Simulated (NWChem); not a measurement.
Molecule: CH8GaP; SMILES of its parts P.[CH3][GaH2]

```xyz
11

Ga    -0.6020     0.6744     0.0154
H     -1.4322     0.6104     1.3722
H     -1.4084     0.5510    -1.3517
C      1.1902     1.5578     0.0130
H      1.0399     2.6580     0.0098
H      1.7837     1.3027    -0.8878
H      1.7830     1.3090     0.9161
P      0.1172    -1.7891     0.0749
H      0.8971    -2.2866     1.1679
H      0.9186    -2.3332    -0.9797
H     -0.8869    -2.8085     0.0869
```
Atoms are numbered in this order, from 1.

Level: PBE-D3(BJ)/def2-SVP (NWChem), optimised geometry, unscaled harmonic frequencies. 

**Question.** List the harmonic frequencies with IR intensities, and the thermochemistry.

**Answer.** 
| frequency (cm⁻¹) | IR intensity (km/mol) |
|---|---|
| 80 | 0.6 |
| 96 | 0.0 |
| 110 | 0.0 |
| 181 | 5.5 |
| 200 | 0.0 |
| 303 | 7.4 |
| 386 | 21.8 |
| 505 | 1.6 |
| 537 | 30.8 |
| 571 | 108.7 |
| 701 | 188.6 |
| 726 | 92.9 |
| 747 | 50.9 |
| 959 | 73.1 |
| 1075 | 5.8 |
| 1076 | 8.9 |
| 1165 | 2.4 |
| 1387 | 0.8 |
| 1387 | 1.3 |
| 1851 | 245.9 |
| 1858 | 125.4 |
| 2366 | 42.7 |
| 2392 | 22.1 |
| 2398 | 20.9 |
| 2970 | 10.9 |
| 3064 | 7.3 |
| 3080 | 10.5 |

```yaml
zero_point_energy: 46.0 kcal/mol
thermal correction to the enthalpy at 298.15 K (with zero-point energy): 51.6 kcal/mol
heat capacity Cv: 26.1 cal/(mol K)
entropy at 298.15 K and 1 atm (symmetry number 1): 87.0 cal/(mol K)
dipole_moment: 3.74 D
```

Rigid rotor and harmonic oscillator; modes under 100 cm⁻¹ make the entropy uncertain.
